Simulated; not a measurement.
Reactions of C$_{2}$H$_{9}$GeN (`CC[NH][GeH3]`).

Calculated with an electronic-structure code (gas phase, PBE0-D4/def2-TZVP geometries, no zero-point term in ΔE). CCSD(T)/CBS adds triple-zeta CCSD(T) − MP2 to the extrapolated MP2 energy (def2 sets, frozen cores). This one scheme is used for every species. Functionals use def2-TZVPP. B3LYP here is the variant with VWN-RPA as its local correlation; programs differ in this. For Ge outer-core shells are correlated without core-valence functions, which leaves a few kJ/mol of doubt a bond. Scalar relativity is left out up to krypton. Each species was taken in one conformer, which may not be the lowest.

```tsv
reaction	HF/CBS(def2) (eV)	B3LYP-D4 (eV)
`CC[NH][GeH3]` + `N=C=O` → `O=C=[N][GeH3]` + `CCN`	-0.63	-0.43
`CC[NH][GeH3]` + H₂O → `[OH][GeH3]` + `CCN`	-0.35	-0.23
`CC[NH][GeH3]` + `COBO` → `CCB(O)OC` + `[NH2][GeH3]`	-0.63	-0.66
`CC[NH][GeH3]` + `[OH][GeH]([OH])[SiH3]` → `[OH][Ge]([OH])([SiH3])[GeH3]` + `CCN`	-0.20	-0.40
`CC[NH][GeH3]` + `O[SiH](F)S` → `O[SiH](F)[S][GeH3]` + `CCN`	-0.50	-0.55
`CC[NH][GeH3]` + H₂S → `SC[NH][GeH3]` + CH₄	0.06	-0.10
`CC[NH][GeH3]` + `CCC#N` → `CCC(C)C#N` + `[NH2][GeH3]`	-0.31	-0.33
`CC[NH][GeH3]` + `[SiH3]C1=CO1` → `[GeH3][C]1=CO1` + `CCN[SiH3]`	-0.31	-0.23
`CC[NH][GeH3]` + `N[SiH](O)O` → `O[SiH](O)[NH][GeH3]` + `CCN`	-0.15	-0.12
`CC[NH][GeH3]` + `CCC(=O)O` → `CCC(=O)OC` + `C[NH][GeH3]`	0.45	0.48
```

Give the CCSD(T)/CBS values in the same order. (Estimate.)

The calculation gave: -0.42, -0.15, -0.69, -0.34, -0.52, -0.03, -0.40, -0.24, -0.10, 0.54 eV.

Largest T1 diagnostic: 0.024, for `[SiH3]C1=CO1`.

Wall times of runs on species here (3 to 15 atoms): PBE0-D4/def2-TZVPP single point (26 runs), 0.2 to 16 s each on 2 to 4 threads, plus one NVIDIA H100 GPU for 4 of the runs; PBE0-D4/def2-TZVP vibrational analysis (22 runs), 0.8 s to 5 min each on 2 to 4 threads, plus one NVIDIA H100 GPU for 3 of the runs. They ran on various AMD EPYC, Arm Neoverse and Intel Xeon processors (where recorded). Some hosts and some GPUs were shared, and the program was a development build.
